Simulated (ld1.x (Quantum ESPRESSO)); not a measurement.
## polonium: TM pseudisation with LDA (PZ), scalar-relativistic reference atom.

ld1.x (Quantum ESPRESSO) 7.5 was run on this input:

```
&input
   title='Po', zed=84., rel=1, dft='PZ', iswitch=3,
   config='[Xe] 4f14 5d10 6s2 6p4',
   nld=3, rlderiv=2.00, eminld=-4.0, emaxld=5.0, deld=0.02
 /
 &inputp
   pseudotype=2, tm=.true., lloc=0,
   nlcc=.false.,
   file_pseudopw='Po.UPF', file_wfcaegen='ae.wfc', file_wfcncgen='nc.wfc', file_beta='beta', file_chi='chi'
 /
3
6P  2  1   4.00   0.00  1.85  1.85  0.0
5D  3  2  10.00   0.00  1.45  1.45  0.0
6S  1  0   2.00   0.00  1.50  1.50  0.0
 &test
   configts(1)='5d10 6s2 6p4'
 /
```

Command:

```bash
ld1.x < Po.in > Po.out
```

The program printed (shortened: banner, matrices, multipoles, cross overlaps and the repeated all-electron block are left out):

```
Program LD1 v.7.5
     --------------------------- All-electron run ----------------------------

     Po
     scalar relativistic calculation

     atomic number is 84.00
     dft =PZ   lsd =0 sic =0 latt =0  beta=0.20 tr2=1.0E-14
     Exchange-correlation= PZ
                           (   1   1   0   0   0   0   0)
     mesh =1283 r(mesh) =  98.90732 a.u. xmin = -7.00 dx = 0.01250
     1 Ry =  13.60569312 eV, c = 137.03599908

     n l     nl                  e(Ry)          e(Ha)          e(eV)
     1 0     1S 1( 2.00)     -6851.4144     -3425.7072    -93218.2413
     2 0     2S 1( 2.00)     -1236.6459      -618.3230    -16825.4248
     2 1     2P 1( 6.00)     -1054.9784      -527.4892    -14353.7127
     3 0     3S 1( 2.00)      -300.1086      -150.0543     -4083.1854
     3 1     3P 1( 6.00)      -248.4133      -124.2066     -3379.8349
     4 0     4S 1( 2.00)       -69.7376       -34.8688      -948.8282
     4 1     4P 1( 6.00)       -52.8045       -26.4022      -718.4413
     3 2     3D 1(10.00)      -197.2940       -98.6470     -2684.3219
     5 0     5S 1( 2.00)       -12.6510        -6.3255      -172.1251
     5 1     5P 1( 6.00)        -7.8107        -3.9054      -106.2701
     4 2     4D 1(10.00)       -33.7185       -16.8592      -458.7632
     4 3     4F 1(14.00)       -12.7511        -6.3755      -173.4875
     5 2     5D 1(10.00)        -2.4497        -1.2249       -33.3303
     6 0     6S 1( 2.00)        -1.2640        -0.6320       -17.1976
     6 1     6P 1( 4.00)        -0.4275        -0.2138        -5.8166

     final scf error:  1.8E-15 reached in  30 iterations

     Etot =  -44362.022365 Ry,  -22181.011182 Ha, -603576.062612 eV

     Ekin =   50511.673018 Ry,   25255.836509 Ha,  687246.322215 eV
     Encl = -111067.308980 Ry,  -55533.654490 Ha,-1511147.721973 eV
     Eh   =   16975.919960 Ry,    8487.959980 Ha,  230969.157456 eV
     Exc  =    -782.306364 Ry,    -391.153182 Ha,  -10643.820310 eV

     normalization and overlap integrals

     s(1S/1S) =  1.000000  <r> =   0.0155  <r2> =    0.0003  r(max) =   0.0095
     s(2S/2S) =  1.000000  <r> =   0.0654  <r2> =    0.0051  r(max) =   0.0554
     s(2P/2P) =  1.000000  <r> =   0.0597  <r2> =    0.0044  r(max) =   0.0465
     s(3S/3S) =  1.000000  <r> =   0.1688  <r2> =    0.0326  r(max) =   0.1563
     s(3P/3P) =  1.000000  <r> =   0.1712  <r2> =    0.0340  r(max) =   0.1563
     s(4S/4S) =  1.000000  <r> =   0.3703  <r2> =    0.1547  r(max) =   0.3479
     s(4P/4P) =  1.000000  <r> =   0.3957  <r2> =    0.1778  r(max) =   0.3703
     s(3D/3D) =  1.000000  <r> =   0.1552  <r2> =    0.0282  r(max) =   0.1280
     s(5S/5S) =  1.000000  <r> =   0.8084  <r2> =    0.7317  r(max) =   0.7552
     s(5P/5P) =  1.000000  <r> =   0.9204  <r2> =    0.9541  r(max) =   0.8346
     s(4D/4D) =  1.000000  <r> =   0.4145  <r2> =    0.1982  r(max) =   0.3750
     s(4F/4F) =  1.000000  <r> =   0.4291  <r2> =    0.2191  r(max) =   0.3351
     s(5D/5D) =  1.000000  <r> =   1.1758  <r2> =    1.5946  r(max) =   0.9942
     s(6S/6S) =  1.000000  <r> =   2.0490  <r2> =    4.7441  r(max) =   1.7890
     s(6P/6P) =  1.000000  <r> =   2.8130  <r2> =    9.1318  r(max) =   2.2972

     ------------------------ End of All-electron run ------------------------

     --------------------- Generating NC pseudopotential ---------------------

      Generating local pot.: lloc=0, matching radius rcloc =   1.5000

      Wfc   6P  rcut= 1.857  Using Troullier-Martins method

      Wfc   5D  rcut= 1.447  Using Troullier-Martins method

     ------------------- End of pseudopotential generation -------------------

     Computing logarithmic derivative in   1.98964
     Computing logarithmic derivative in   1.98964
     Computing the partial wave expansion
       no projector for channel:   0
     R is outside the sphere for l=    1 j= 0.00
     R is outside the sphere for l=    2 j= 0.00

     ---------------------- Testing the pseudopotential ----------------------

     Po
     scalar relativistic calculation

     atomic number is 84.00   valence charge is 16.00
     dft =PZ   lsd =0 sic =0 latt =0  beta=0.20 tr2=1.0E-14
     mesh =1283 r(mesh) =  98.90732 xmin = -7.00 dx = 0.01250

     n l     nl             e AE (Ry)        e PS (Ry)    De AE-PS (Ry)
     3 2     5D   1(10.00)       -2.44973       -2.44975        0.00002
     1 0     6S   1( 2.00)       -1.26400       -1.26399       -0.00001
     2 1     6P   1( 4.00)       -0.42751       -0.42751       -0.00000

     eps = 6.3E-15  iter = 16

     Etot =  -44362.022365 Ry,  -22181.011182 Ha, -603576.062612 eV
     Etotps =  -165.071046 Ry,     -82.535523 Ha,   -2245.905997 eV

     Ekin =      88.075513 Ry,      44.037757 Ha,    1198.328406 eV
     Encl =    -263.491422 Ry,    -131.745711 Ha,   -3584.983426 eV
     Ehrt =     141.714027 Ry,      70.857014 Ha,    1928.117564 eV
     Ecxc =     -17.294456 Ry,      -8.647228 Ha,    -235.303063 eV
     Epseu=    -114.074709 Ry,     -57.037354 Ha,   -1552.065478 eV

     ---------------------- End of pseudopotential test ----------------------
```

Generation and configuration tests took about 2.3 s on one core of a shared server CPU.

Transferability test of the new file with ld1.x, input:

```
&input
   title='Po', zed=84., rel=1, dft='PZ', iswitch=2,
   config='[Xe] 4f14 5d10 6s2 6p4'
 /
 &test
   file_pseudo='Po.UPF', nconf=10,
   configts(1)='5d10 6s2 6p4',
   configts(2)='5d10 6s2 6p3',
   configts(3)='5d10 6s2 6p2',
   configts(4)='5d10 6s2 6p1',
   configts(5)='5d9 6s2 6p5',
   configts(6)='5d10 6s1 6p5',
   configts(7)='5d10 6s2 6p4.3',
   configts(8)='5d10 6s2 6p0',
   configts(9)='5d10 6s2 6p4', lsdts(9)=1,
   configts(10)='5d10 6s2 6p3', lsdts(10)=1
 /
```

```bash
ld1.x < Po.test.in > Po.test.out
```

Pseudopotential blocks of its output, shortened (energy terms left out):

```
     ---------------------- Testing the pseudopotential ----------------------

     n l     nl             e AE (Ry)        e PS (Ry)    De AE-PS (Ry)
     3 2     5D   1(10.00)       -2.44973       -2.44975        0.00002
     1 0     6S   1( 2.00)       -1.26400       -1.26399       -0.00001
     2 1     6P   1( 4.00)       -0.42751       -0.42751       -0.00000

     eps = 9.3E-15  iter = 17

     Etot =  -44362.022365 Ry,  -22181.011182 Ha, -603576.062612 eV
     Etotps =  -165.071046 Ry,     -82.535523 Ha,   -2245.906000 eV

     ---------------------- End of pseudopotential test ----------------------

          ---------------------- Testing the pseudopotential ----------------------

     n l     nl             e AE (Ry)        e PS (Ry)    De AE-PS (Ry)
     3 2     5D   1(10.00)       -3.07957       -3.07599       -0.00358
     1 0     6S   1( 2.00)       -1.86024       -1.85936       -0.00088
     2 1     6P   1( 3.00)       -0.97194       -0.97157       -0.00037

     eps = 4.9E-15  iter = 27

     Etot =  -44361.329088 Ry,  -22180.664544 Ha, -603566.630100 eV
     Etotps =  -164.377600 Ry,     -82.188800 Ha,   -2236.471180 eV
     dEtot_ae =       0.693277 Ry
     dEtot_ps =       0.693446 Ry,   Delta E=      -0.000170 Ry

     ---------------------- End of pseudopotential test ----------------------

          ---------------------- Testing the pseudopotential ----------------------

     n l     nl             e AE (Ry)        e PS (Ry)    De AE-PS (Ry)
     3 2     5D   1(10.00)       -3.79466       -3.78591       -0.00875  !
     1 0     6S   1( 2.00)       -2.52492       -2.52278       -0.00215
     2 1     6P   1( 2.00)       -1.57905       -1.57813       -0.00092

     eps = 4.0E-15  iter = 11

     Etot =  -44360.058679 Ry,  -22180.029339 Ha, -603549.345301 eV
     Etotps =  -163.107211 Ry,     -81.553605 Ha,   -2219.186654 eV
     dEtot_ae =       1.963686 Ry
     dEtot_ps =       1.963836 Ry,   Delta E=      -0.000150 Ry

     ---------------------- End of pseudopotential test ----------------------

          ---------------------- Testing the pseudopotential ----------------------

     n l     nl             e AE (Ry)        e PS (Ry)    De AE-PS (Ry)
     3 2     5D   1(10.00)       -4.57701       -4.56196       -0.01505  !
     1 0     6S   1( 2.00)       -3.24083       -3.23726       -0.00357
     2 1     6P   1( 1.00)       -2.23309       -2.23164       -0.00145

     eps = 7.2E-15  iter = 13

     Etot =  -44358.156949 Ry,  -22179.078475 Ha, -603523.470951 eV
     Etotps =  -161.205725 Ry,     -80.602863 Ha,   -2193.315631 eV
     dEtot_ae =       3.865416 Ry
     dEtot_ps =       3.865321 Ry,   Delta E=       0.000095 Ry

     ---------------------- End of pseudopotential test ----------------------

          ---------------------- Testing the pseudopotential ----------------------

     n l     nl             e AE (Ry)        e PS (Ry)    De AE-PS (Ry)
     3 2     5D   1( 9.00)       -2.78261       -2.79211        0.00949  !
     1 0     6S   1( 2.00)       -1.40367       -1.40519        0.00153
     2 1     6P   1( 5.00)       -0.49866       -0.49573       -0.00294

     eps = 2.3E-15  iter = 11

     Etot =  -44359.870112 Ry,  -22179.935056 Ha, -603546.779716 eV
     Etotps =  -162.911160 Ry,     -81.455580 Ha,   -2216.519253 eV
     dEtot_ae =       2.152253 Ry
     dEtot_ps =       2.159886 Ry,   Delta E=      -0.007633 Ry

     ---------------------- End of pseudopotential test ----------------------

          ---------------------- Testing the pseudopotential ----------------------

     n l     nl             e AE (Ry)        e PS (Ry)    De AE-PS (Ry)
     3 2     5D   1(10.00)       -2.56487       -2.56791        0.00304
     1 0     6S   1( 1.00)       -1.33661       -1.33594       -0.00067
     2 1     6P   1( 5.00)       -0.47358       -0.47316       -0.00042

     eps = 9.1E-15  iter = 14

     Etot =  -44361.172596 Ry,  -22180.586298 Ha, -603564.500912 eV
     Etotps =  -164.221278 Ry,     -82.110639 Ha,   -2234.344309 eV
     dEtot_ae =       0.849769 Ry
     dEtot_ps =       0.849769 Ry,   Delta E=       0.000001 Ry

     ---------------------- End of pseudopotential test ----------------------

          ---------------------- Testing the pseudopotential ----------------------

     n l     nl             e AE (Ry)        e PS (Ry)    De AE-PS (Ry)
     3 2     5D   1(10.00)       -2.28202       -2.28276        0.00074
     1 0     6S   1( 2.00)       -1.10287       -1.10303        0.00016
     2 1     6P   1( 4.30)       -0.28018       -0.28023        0.00005

     eps = 6.1E-15  iter = 15

     Etot =  -44362.128251 Ry,  -22181.064126 Ha, -603577.503270 eV
     Etotps =  -165.176990 Ry,     -82.588495 Ha,   -2247.347440 eV
     dEtot_ae =      -0.105886 Ry
     dEtot_ps =      -0.105944 Ry,   Delta E=       0.000058 Ry

     ---------------------- End of pseudopotential test ----------------------

          ---------------------- Testing the pseudopotential ----------------------

     n l     nl             e AE (Ry)        e PS (Ry)    De AE-PS (Ry)
     3 2     5D   1(10.00)       -5.41581       -5.39387       -0.02193  !
     1 0     6S   1( 2.00)       -3.99623       -3.99147       -0.00475
     2 1     6P   1( 0.00)       -2.92109       -2.91955       -0.00153

     eps = 7.2E-15  iter = 13

     Etot =  -44355.583353 Ry,  -22177.791676 Ha, -603488.455392 eV
     Etotps =  -158.632384 Ry,     -79.316192 Ha,   -2158.303539 eV
     dEtot_ae =       6.439012 Ry
     dEtot_ps =       6.438662 Ry,   Delta E=       0.000350 Ry

     ---------------------- End of pseudopotential test ----------------------

          ---------------------- Testing the pseudopotential ----------------------

     n l     nl             e AE (Ry)        e PS (Ry)    De AE-PS (Ry)
     3 2     5D   1( 5.00)       -2.45263       -2.45447        0.00183
     1 0     6S   1( 1.00)       -1.28861       -1.28955        0.00095
     2 1     6P   1( 3.00)       -0.45466       -0.45501        0.00035
     3 2     5D   2( 5.00)       -2.43650       -2.43453       -0.00197
     1 0     6S   2( 1.00)       -1.22761       -1.22632       -0.00129
     2 1     6P   2( 1.00)       -0.38897       -0.38838       -0.00058

     eps = 3.0E-15  iter = 16

     Etot =  -44362.054881 Ry,  -22181.027440 Ha, -603576.505011 eV
     Etotps =  -165.104049 Ry,     -82.552024 Ha,   -2246.355018 eV
     dEtot_ae =      -0.032516 Ry
     dEtot_ps =      -0.033002 Ry,   Delta E=       0.000487 Ry

     ---------------------- End of pseudopotential test ----------------------

          ---------------------- Testing the pseudopotential ----------------------

     n l     nl             e AE (Ry)        e PS (Ry)    De AE-PS (Ry)
     3 2     5D   1( 5.00)       -3.08307       -3.08267       -0.00040
     1 0     6S   1( 1.00)       -1.90026       -1.90095        0.00068
     2 1     6P   1( 3.00)       -1.01746       -1.01771        0.00025
     3 2     5D   2( 5.00)       -3.05478       -3.04754       -0.00725  !
     1 0     6S   2( 1.00)       -1.79136       -1.78811       -0.00325
     2 1     6P   2( 0.00)       -0.89314       -0.89160       -0.00153

     eps = 4.1E-15  iter = 16

     Etot =  -44361.417996 Ry,  -22180.708998 Ha, -603567.839753 eV
     Etotps =  -164.467875 Ry,     -82.233938 Ha,   -2237.699438 eV
     dEtot_ae =       0.604369 Ry
     dEtot_ps =       0.603171 Ry,   Delta E=       0.001198 Ry

     ---------------------- End of pseudopotential test ----------------------
```
